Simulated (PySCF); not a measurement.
Computed vibrations of [Pb(CH3)3]+

[Pb(CH3)3]+ (singlet). PySCF 2.14.0, RKS PBE, Pb def2-SVP with ECP60, C def2-SVP, H def2-SVP; non-relativistic Hamiltonian with scalar-relativistic core potentials where named; density fitting; no spin-orbit coupling. Central differences of gradients.

```xyz
13

Pb   -0.0019    0.0000   -0.0016
C    -1.1066    0.0000    1.9582
H    -2.1926    0.0000    1.7562
H    -0.7903   -0.9073    2.5092
H    -0.7903    0.9073    2.5092
C    -1.1226    0.0000   -1.9514
H    -2.2062    0.0000   -1.7408
H    -0.8100    0.9074   -2.5043
H    -0.8100   -0.9074   -2.5043
C     2.2486    0.0000    0.0117
H     2.6149    0.0000   -1.0301
H     2.5686    0.9073    0.5605
H     2.5686   -0.9073    0.5605
```

Run from Python with OMP_NUM_THREADS=2. Where DIIS fails, smearing, a level shift and second-order steps follow.
It took 5.7 min on 2 threads of AMD EPYC 7R43 64-Core Processor (Zen 3), with other jobs on the host.

**Question.** What are the harmonic wavenumbers and infrared intensities?

**Answer.** Modes are labelled in Cs; negative numbers are unstable modes, those under 60 cm⁻¹ near the noise; a finer grid moves soft modes by up to 10 cm⁻¹.
```json
{"cm⁻¹": "-62", "km/mol": "–", "symmetry": "a''"}
{"cm⁻¹": "-46", "km/mol": "–", "symmetry": "a''"}
{"cm⁻¹": "-20", "km/mol": "–", "symmetry": "a''"}
{"cm⁻¹": "104", "km/mol": "0.6", "symmetry": "a'"}
{"cm⁻¹": "105", "km/mol": "0.7", "symmetry": "a'"}
{"cm⁻¹": "111", "km/mol": "0.8", "symmetry": "a''"}
{"cm⁻¹": "416", "km/mol": "0.1", "symmetry": "a'"}
{"cm⁻¹": "460", "km/mol": "5.2", "symmetry": "a'"}
{"cm⁻¹": "462", "km/mol": "7.6", "symmetry": "a'"}
{"cm⁻¹": "654", "km/mol": "0.1", "symmetry": "a''"}
{"cm⁻¹": "676", "km/mol": "0.2", "symmetry": "a''"}
{"cm⁻¹": "701", "km/mol": "0.6", "symmetry": "a'"}
{"cm⁻¹": "770", "km/mol": "31.3", "symmetry": "a''"}
{"cm⁻¹": "777", "km/mol": "63.3", "symmetry": "a'"}
{"cm⁻¹": "783", "km/mol": "55.7", "symmetry": "a'"}
{"cm⁻¹": "1127", "km/mol": "7.8", "symmetry": "a'"}
{"cm⁻¹": "1127", "km/mol": "10.7", "symmetry": "a'"}
{"cm⁻¹": "1155", "km/mol": "0.4", "symmetry": "a'"}
{"cm⁻¹": "1352", "km/mol": "3.0", "symmetry": "a'"}
{"cm⁻¹": "1354", "km/mol": "0.1", "symmetry": "a''"}
{"cm⁻¹": "1356", "km/mol": "7.2", "symmetry": "a'"}
{"cm⁻¹": "1358", "km/mol": "2.4", "symmetry": "a''"}
{"cm⁻¹": "1362", "km/mol": "6.1", "symmetry": "a'"}
{"cm⁻¹": "1367", "km/mol": "27.4", "symmetry": "a''"}
{"cm⁻¹": "2990", "km/mol": "15.3", "symmetry": "a'"}
{"cm⁻¹": "2991", "km/mol": "13.4", "symmetry": "a'"}
{"cm⁻¹": "2992", "km/mol": "2.3", "symmetry": "a'"}
{"cm⁻¹": "3112", "km/mol": "0.0", "symmetry": "a''"}
{"cm⁻¹": "3113", "km/mol": "0.5", "symmetry": "a''"}
{"cm⁻¹": "3115", "km/mol": "17.7", "symmetry": "a''"}
{"cm⁻¹": "3144", "km/mol": "6.1", "symmetry": "a'"}
{"cm⁻¹": "3146", "km/mol": "11.6", "symmetry": "a'"}
{"cm⁻¹": "3149", "km/mol": "8.9", "symmetry": "a'"}
```

**Question.** Is this a minimum?

**Answer.** Probably not: 2 unstable, though so soft as to be near the noise (and 1 more above −25 cm⁻¹, within the noise); the lowest moves the atoms so:
```
Pb   0.00  0.00  0.00
C    0.00 -0.02  0.00
H    0.00  0.01  0.00
H   -0.02 -0.04 -0.02
H    0.02 -0.04  0.02
C    0.00  0.04  0.00
H    0.00  0.09  0.00
H    0.05  0.01 -0.01
H   -0.05  0.01  0.01
C    0.00  0.01  0.00
H    0.00 -0.53  0.00
H   -0.03  0.32 -0.50
H    0.03  0.32  0.50
```
